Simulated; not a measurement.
CH3AlOS (`[AlH2][O]C=S`). Charge 0, multiplicity 1.

```xyz
7

Al    1.348   -0.448   -0.237
O     0.008    0.636   -0.151
C    -1.252    0.474    0.206
S    -2.368    1.636    0.217
H     1.077   -1.945    0.182
H     2.691    0.196   -0.728
H    -1.504   -0.550    0.510
```

Question: List the harmonic frequencies (cm⁻¹, unscaled) at PBE0-D4/def2-TZVP. (Estimate.)

Answer: the program gave: 62, 116, 173, 381, 537, 609, 746, 785, 941, 1048, 1308, 1422, 1962, 2001, 3046.

Question: Is this a minimum?

Answer: Yes, all 15 modes are real.

Question: Give the ideal-gas thermochemistry at 298.15 K and 1 bar (rigid rotor, harmonic oscillator; point group Cs, symmetry number 1).

Answer: Zero-point energy 90.5 kJ/mol; H(298) − E = 108.5 kJ/mol; entropy 324.0 J/(mol·K), of which translation 165.0, rotation 105.8, vibration 53.3; G(298) − E = 11.9 kJ/mol. Modes under 100 cm⁻¹ are hindered rotations or soft bends, so the harmonic entropy is rough.

Question: Rotational constants (cm⁻¹)?

Answer: 1.592, 0.05722, 0.05523.

Wall times of runs on this molecule (7 atoms): PBE0-D4/def2-TZVP relaxation, 11 s; PBE0-D4/def2-TZVP vibrational analysis, 33 s. They ran on 2 threads of AMD EPYC 9R45. The hosts were shared with other jobs. The program was a development build.
